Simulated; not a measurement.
## Relaxing a trial structure of C2H8OSi3

The starting geometry of this gas-phase singlet was optimised with GFN2-xTB; its bonds are those of `C#C[SiH2]O[SiH2][SiH3]`.

```xyz
14

C    -3.4183   -0.6770    0.2721
C    -2.5529   -0.1883    0.9483
O     0.1773    0.5164    1.1393
Si   -1.2064    0.5604    1.9800
Si    1.2002    0.4693   -0.1266
Si    0.0942   -0.3421   -1.9727
H    -4.1776   -1.1061   -0.3172
H    -1.5127    1.9669    2.2409
H    -0.9669   -0.2538    3.1707
H     2.3025   -0.3600    0.3766
H     1.6947    1.8486   -0.2427
H    -1.1384    0.3835   -2.3049
H     0.9549   -0.2479   -3.1598
H    -0.2904   -1.7552   -1.8642
```

Task: Where would you expect an optimisation with B3LYP/def2-SVP to take it?

Result: It keeps its bonds, and is `C#C[SiH2]O[SiH2][SiH3]`.

The energy falls by 0.27 eV over 28 steps:

```
step  E − E(last) (eV)
   1             0.272
   4             0.002
   7             0.000
  10             0.000
  13             0.000
  16             0.000
  19             0.000
  22             0.000
  25             0.000
  28             0.000
```

Final geometry (Å):

```xyz
14

C    -3.5613   -0.5701    0.3728
C    -2.6282   -0.1511    1.0341
O     0.1961    0.3271    1.2020
Si   -1.2213    0.4846    2.0367
Si    1.1827    0.5043   -0.1301
Si    0.2063   -0.4057   -2.0777
H    -4.3852   -0.9405   -0.2105
H    -1.4781    1.9163    2.3508
H    -1.1247   -0.3096    3.2873
H     2.4706   -0.1897    0.1617
H     1.4760    1.9546   -0.3474
H    -1.0259    0.3422   -2.4651
H     1.1942   -0.3041   -3.1960
H    -0.1411   -1.8438   -1.8792
```

No frequencies were run, so the end isn't proven a minimum. Run with an electronic-structure code, 59 s on 4 threads of Arm Neoverse V1 (shared host).
